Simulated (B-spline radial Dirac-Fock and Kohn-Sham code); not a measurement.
EELS cross sections of the Ts P4 (6d3/2) edge

System: the Ts atom, configuration [Rn] 5f14 6d10 7s2 7p5 (predicted ground configuration). These are calculated numbers from an atomic code on a B-spline grid; the model is the first Born approximation with generalised oscillator strengths from a Dirac-Hartree-Slater potential (longitudinal and transverse terms; continuum final states only, so no white lines or fine structure). The edge is taken at 39.89 eV (orbital energy of the model).

Edge shape dσ/dE in barn per eV:

| E − edge (eV) | 60 kV, 50 mrad | 100 kV, 5 mrad | 100 kV, 10 mrad |
| --- | --- | --- | --- |
| 1 | 5100 | 2430 | 3050 |
| 3 | 10600 | 5620 | 6720 |
| 6 | 34500 | 19400 | 22700 |
| 10 | 59600 | 33200 | 39100 |
| 15 | 33600 | 17900 | 21500 |
| 20 | 20300 | 10300 | 12600 |
| 30 | 10400 | 4570 | 5890 |
| 40 | 6870 | 2350 | 3250 |
| 50 | 3790 | 1230 | 1670 |
| 65 | 1710 | 546 | 756 |
| 80 | 1110 | 278 | 410 |
| 100 | 718 | 125 | 199 |
| 125 | 459 | 51.9 | 89.0 |
| 150 | 307 | 24.0 | 43.3 |
| 200 | 141 | 6.77 | 12.6 |
| 250 | 63.7 | 2.73 | 4.97 |
| 300 | 29.1 | 1.51 | 2.66 |

For the first setting the maximum lies 10 eV above the edge. The intensity 300 eV above the edge is 0.049 % of the maximum.
